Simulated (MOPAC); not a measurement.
Input for MOPAC: PM3 on GaH5O2 (SMILES O.[OH][GaH2]), a point of a bond scan (R = 1.057 Å).

```
PM3 1SCF PRECISE CHARGE=0 THREADS=1
GaH5O2

Ga     0.46839336 1    -0.26021024 1    -0.16401575 1
H      0.85843321 1    -1.55716171 1     0.62068710 1
H      1.42237083 1     0.76880430 1    -0.85816890 1
O     -1.26454899 1    -0.20658085 1    -0.81973923 1
H     -1.77823799 1    -1.12961616 1    -0.78163020 1
O     -0.44062118 1     1.07213284 1     1.32455081 1
H     -1.26636620 1     0.98198028 1     0.80445712 1
H     -0.16173175 1     1.99418262 1     1.26411498 1
```

Program output:

```
*******************************************************************************
 **                                                                           **
 **                              MOPAC v23.2.5                                **
 **                                                                           **
 *******************************************************************************
 ** MOPAC's Digital Object Identifier: https://doi.org/10.5281/zenodo.6511958 **
 **                                                                           **
 ** Please cite the open-source release paper for use of this MOPAC version:  **
 ** J. E. Moussa and J. J. P. Stewart (2026)                                  **
 ** MOPAC: An open-source semiempirical molecular orbital program             **
 ** J. Open Source Softw., 11(119), 8025, https://doi.org/10.21105/joss.08025 **
 *******************************************************************************

                              PM3 CALCULATION RESULTS

 *******************************************************************************
 *  PM3        - The PM3 Hamiltonian to be used
 *
 *
 *
 *                 CHARGE ON SYSTEM = 0
 *
 *
 *
 *  PRECISE    - TIGHTER CRITERIA TO BE USED
 *  1SCF       - DO 1 SCF AND THEN STOP
 *  THREADS=1  - MULTI-THREADING NOT USED
 *  T=         - A TIME OF 172800.0 SECONDS REQUESTED
 *  DUMP=N     - RESTART FILE WRITTEN EVERY 7200.0 SECONDS REQUESTED
 *******************************************************************************
PM3 1SCF PRECISE CHARGE=0 THREADS=1
 GaH5O2

   ATOM   CHEMICAL          X               Y               Z
  NUMBER   SYMBOL      (ANGSTROMS)     (ANGSTROMS)     (ANGSTROMS)

     1      Ga          0.46839336  *  -0.26021024  *  -0.16401575  *
     2       H          0.85843321  *  -1.55716171  *   0.62068710  *
     3       H          1.42237083  *   0.76880430  *  -0.85816890  *
     4       O         -1.26454899  *  -0.20658085  *  -0.81973923  *
     5       H         -1.77823799  *  -1.12961616  *  -0.78163020  *
     6       O         -0.44062118  *   1.07213284  *   1.32455081  *
     7       H         -1.26636620  *   0.98198028  *   0.80445712  *
     8       H         -0.16173175  *   1.99418262  *   1.26411498  *



          CARTESIAN COORDINATES

    NO.       ATOM           X           Y           Z

     1        Ga          0.4684     -0.2602     -0.1640
     2         H          0.8584     -1.5572      0.6207
     3         H          1.4224      0.7688     -0.8582
     4         O         -1.2645     -0.2066     -0.8197
     5         H         -1.7782     -1.1296     -0.7816
     6         O         -0.4406      1.0721      1.3246
     7         H         -1.2664      0.9820      0.8045
     8         H         -0.1617      1.9942      1.2641

  H: (PM3): J. J. P. STEWART, J. COMP. CHEM. 10, 209 (1989).
  O: (PM3): J. J. P. STEWART, J. COMP. CHEM. 10, 209 (1989).
 Ga: (PM3): J. J. P. STEWART, J. COMP. CHEM. 12, 320-341 (1991).

           Empirical Formula: H5 O2 Ga  =     8 atoms



      MOLECULAR POINT GROUP   :   C1


      RHF CALCULATION, NO. OF DOUBLY OCCUPIED LEVELS = 10


 -------------------------------------------------------------------------------
 PM3 1SCF PRECISE CHARGE=0 THREADS=1
 GaH5O2



     1SCF WAS SPECIFIED, SO BFGS WAS NOT USED
     SCF FIELD WAS ACHIEVED


                              PM3 CALCULATION
                                                       MOPAC v23.2.5 Linux




          FINAL HEAT OF FORMATION =        -59.22398 KCAL/MOL =    -247.79313 KJ/MOL


          COSMO AREA              =         98.32 SQUARE ANGSTROMS
          COSMO VOLUME            =         79.89 CUBIC ANGSTROMS

          IONIZATION POTENTIAL    =         10.471923 EV
          HOMO LUMO ENERGIES (EV) =        -10.472 -1.807
          NO. OF FILLED LEVELS    =         10
          MOLECULAR WEIGHT        =        106.7733         POINT GROUP:  C1

          MOLECULAR DIMENSIONS (Angstroms)

            Atom       Atom       Distance
            H     8    H     5     4.06894
            H     7    H     3     3.16771
            O     4    H     2     2.61875


          SCF CALCULATIONS        =          1





   ATOM   CHEMICAL          X               Y               Z
  NUMBER   SYMBOL      (ANGSTROMS)     (ANGSTROMS)     (ANGSTROMS)

     1      Ga          0.46839336  *  -0.26021024  *  -0.16401575  *
     2       H          0.85843321  *  -1.55716171  *   0.62068710  *
     3       H          1.42237083  *   0.76880430  *  -0.85816890  *
     4       O         -1.26454899  *  -0.20658085  *  -0.81973923  *
     5       H         -1.77823799  *  -1.12961616  *  -0.78163020  *
     6       O         -0.44062118  *   1.07213284  *   1.32455081  *
     7       H         -1.26636620  *   0.98198028  *   0.80445712  *
     8       H         -0.16173175  *   1.99418262  *   1.26411498  *

                             CARTESIAN COORDINATES

   1   Ga        0.468393360    -0.260210240    -0.164015750
   2    H        0.858433210    -1.557161710     0.620687100
   3    H        1.422370830     0.768804300    -0.858168900
   4    O       -1.264548990    -0.206580850    -0.819739230
   5    H       -1.778237990    -1.129616160    -0.781630200
   6    O       -0.440621180     1.072132840     1.324550810
   7    H       -1.266366200     0.981980280     0.804457120
   8    H       -0.161731750     1.994182620     1.264114980


           Empirical Formula: H5 O2 Ga  =     8 atoms



      MOLECULAR POINT GROUP   :   C1


                  EIGENVALUES
 -38.62623 -33.46998 -18.68708 -17.96194 -15.97217 -14.64798 -13.29939 -11.53476
 -10.88885 -10.47192  -1.80673  -1.30195   0.09515   0.15094   3.01738   4.24450
   5.02627


              NET ATOMIC CHARGES AND DIPOLE CONTRIBUTIONS

  ATOM NO.   TYPE          CHARGE      No. of ELECS.   s-Pop       p-Pop
    1         Ga           0.567794        2.4322     1.12141     1.31079
    2          H          -0.068224        1.0682     1.06822
    3          H          -0.060759        1.0608     1.06076
    4          O          -0.698967        6.6990     1.82622     4.87275
    5          H           0.182531        0.8175     0.81747
    6          O          -0.376812        6.3768     1.74017     4.63664
    7          H           0.246386        0.7536     0.75361
    8          H           0.208050        0.7919     0.79195
 DIPOLE           X         Y         Z       TOTAL
 POINT-CHG.     2.405     0.494     1.485     2.869
 HYBRID        -1.366     0.252    -0.329     1.427
 SUM            1.039     0.746     1.155     1.724


          ATOMIC ORBITAL ELECTRON POPULATIONS

     Atom    s        px        py        pz
    1 Ga   1.12141   0.29019   0.64575   0.37485
    2  H   1.06822
    3  H   1.06076
    4  O   1.82622   1.64295   1.40049   1.82931
    5  H   0.81747
    6  O   1.74017   1.48805   1.34870   1.79989
    7  H   0.75361
    8  H   0.79195

 **********************
 *                    *
 * JOB ENDED NORMALLY *
 *                    *
 **********************




 == MOPAC DONE ==
```

The run finished.

Cost: very roughly 0.03 core-seconds.
